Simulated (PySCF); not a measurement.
**Magnetic susceptibility: `[BH3-][P@@H+]1C(C)=CC(C(F)(F)F)=C1OC`, C7H11BF3OP**

Molfile (atoms numbered from 1):
```
C7H11BF3OP
     RDKit          3D

 24 24  0  0  0  0  0  0  0  0999 V2000
   -0.4396    2.0783    1.5992 B   0  0  0  0  0  0  0  0  0  0  0  0
   -0.4455    0.9652    0.0271 P   0  0  2  0  0  0  0  0  0  0  0  0
   -1.6040   -0.4217    0.0187 C   0  0  0  0  0  0  0  0  0  0  0  0
   -3.0654   -0.2502    0.2669 C   0  0  0  0  0  0  0  0  0  0  0  0
   -0.9371   -1.5817   -0.1501 C   0  0  0  0  0  0  0  0  0  0  0  0
    0.4775   -1.4459   -0.3929 C   0  0  0  0  0  0  0  0  0  0  0  0
    1.3712   -2.6164   -0.6447 C   0  0  0  0  0  0  0  0  0  0  0  0
    1.9104   -2.5988   -1.8793 F   0  0  0  0  0  0  0  0  0  0  0  0
    0.7269   -3.7884   -0.5365 F   0  0  0  0  0  0  0  0  0  0  0  0
    2.4067   -2.6746    0.2103 F   0  0  0  0  0  0  0  0  0  0  0  0
    0.9301   -0.1616   -0.4173 C   0  0  0  0  0  0  0  0  0  0  0  0
    2.1937    0.1753   -0.6683 O   0  0  0  0  0  0  0  0  0  0  0  0
    2.4914    1.5538   -0.6445 C   0  0  0  0  0  0  0  0  0  0  0  0
   -0.1359    1.3324    2.4738 H   0  0  0  0  0  0  0  0  0  0  0  0
    0.3383    2.9515    1.3931 H   0  0  0  0  0  0  0  0  0  0  0  0
   -1.5718    2.4443    1.6466 H   0  0  0  0  0  0  0  0  0  0  0  0
   -0.6834    1.5275   -1.2270 H   0  0  0  0  0  0  0  0  0  0  0  0
   -3.3743   -0.7938    1.1589 H   0  0  0  0  0  0  0  0  0  0  0  0
   -3.6439   -0.6336   -0.5732 H   0  0  0  0  0  0  0  0  0  0  0  0
   -3.3031    0.8026    0.4053 H   0  0  0  0  0  0  0  0  0  0  0  0
   -1.3983   -2.5559   -0.1274 H   0  0  0  0  0  0  0  0  0  0  0  0
    3.5470    1.6418   -0.8953 H   0  0  0  0  0  0  0  0  0  0  0  0
    2.3068    1.9737    0.3488 H   0  0  0  0  0  0  0  0  0  0  0  0
    1.8904    2.0961   -1.3846 H   0  0  0  0  0  0  0  0  0  0  0  0
  1  2  1  0
  2  3  1  0
  3  4  1  0
  3  5  2  0
  5  6  1  0
  6  7  1  0
  7  8  1  0
  7  9  1  0
  7 10  1  0
  6 11  2  0
 11 12  1  0
 12 13  1  0
 11  2  1  0
  1 14  1  0
  1 15  1  0
  1 16  1  0
  2 17  1  6
  4 18  1  0
  4 19  1  0
  4 20  1  0
  5 21  1  0
 13 22  1  0
 13 23  1  0
 13 24  1  0
M  CHG  2   1  -1   2   1
M  END
```

The calculation used GIAO B97-2/pcSseg-1 magnetisability, rotational g tensor and spin-rotation constants, non-relativistic, gas phase in PySCF 2.14.0. Geometry: GFN2-xTB.

Q: What are the magnetisability and the molar susceptibility?

A: Isotropic -1911 × 10⁻³⁰ J/T², or -115.1 × 10⁻⁶ cm³/mol; principal values -2124, -1830, -1780 × 10⁻³⁰ J/T², anisotropy 322 × 10⁻³⁰ J/T² (root of half the summed squared differences of the principal values). The susceptibility is in cgs units.

Q: Split it along the inertial axes a, b, c into diamagnetic and paramagnetic parts about the centre of mass, with the quadrupole moment.

A: 
```csv
axis,χ (10⁻⁶ cm³/mol),diamagnetic (10⁻⁶ cm³/mol),paramagnetic (10⁻⁶ cm³/mol),summed x² of all electrons (Å²),quadrupole Θ (D Å)
a,-108.5,-1415.1,1306.6,460.6,-20.14
b,-109.6,-2214.9,2105.3,272.1,+22.15
c,-127.1,-3108.8,2981.6,61.4,-2.02
```
Anisotropies 2χaa − χbb − χcc = +19.7 and 2χbb − χaa − χcc = +16.4 × 10⁻⁶ cm³/mol. Θ is traceless in Buckingham's convention.

Q: And the rotational g tensor?

A: 
| axis | rotational constant (GHz) | g | nuclear part | electronic part |
| --- | --- | --- | --- | --- |
| a | 0.9614 | -0.0147 | 0.5754 | -0.5901 |
| b | 0.5478 | -0.0145 | 0.5273 | -0.5418 |
| c | 0.3907 | -0.0045 | 0.5428 | -0.5473 |

Asymmetric top; isotopes 11B, 12C, 19F, 1H, 16O, 31P; no vibrational averaging.

The PySCF run behind this (24 atoms in its input) took 4.5 min of wall time on one thread of Intel Xeon at 2.5 GHz, with a peak memory of 1.4 GiB. The host was shared with other jobs.
